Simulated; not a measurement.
Consider the formal hydrolysis of the Si–Cl bond: `C[Se][SiH2]Cl` + H₂O → `C[Se][SiH2]O` + HCl.

Program: an electronic-structure code. Geometries: PBE0-D4/def2-TZVP. ΔE: electronic, gas phase. CBS: MP2 limit from def2 TZ/QZ plus the TZ coupled-cluster correction, frozen cores. This one scheme is used for every species. For Se outer-core shells are correlated without core-valence functions, which leaves a few kJ/mol of doubt a bond. Scalar relativity is left out up to krypton. Each species was taken in one conformer, which may not be the lowest.

```tsv
species	HF/CBS(def2) energy (Eh)
`C[Se][SiH2]Cl`	-3189.25339
H₂O	-76.06721
`C[Se][SiH2]O`	-2805.20627
HCl	-460.11403
```

**Question.** Work out ΔE.

**Answer.** ΔE = (-2805.20627) + (-460.11403) − (-3189.25339) − (-76.06721) = 0.00030 Eh = +0.8 kJ/mol. CCSD(T)/CBS gives +11.6 kJ/mol.

Largest T1 diagnostic among the species: 0.010.

In def2-TZVPP, CCSD(T) changes the Hartree–Fock value by +4.5 kJ/mol (the triples alone add +1.4 kJ/mol) and MP2 changes it by +8.8 kJ/mol. The D4 term adds +3.4 kJ/mol with B3LYP and +1.8 kJ/mol with PBE0; it sums over pairs of atoms, weighted by their polarisabilities, and B3LYP, whose exchange is more repulsive, gets the larger term.

B3LYP here is the variant with VWN-RPA as its local correlation; programs differ in this.

Wall-clock times of runs on species here (2 to 10 atoms): PBE0-D4/def2-TZVPP single point (4 runs), 0.2 to 2.5 s each; CCSD(T)/def2-TZVPP single point (4 runs), 0.25 s to 2 min each. They ran on 2 to 4 threads of Arm Neoverse V2 (where recorded). Some hosts were shared with other jobs. The program was a development build.
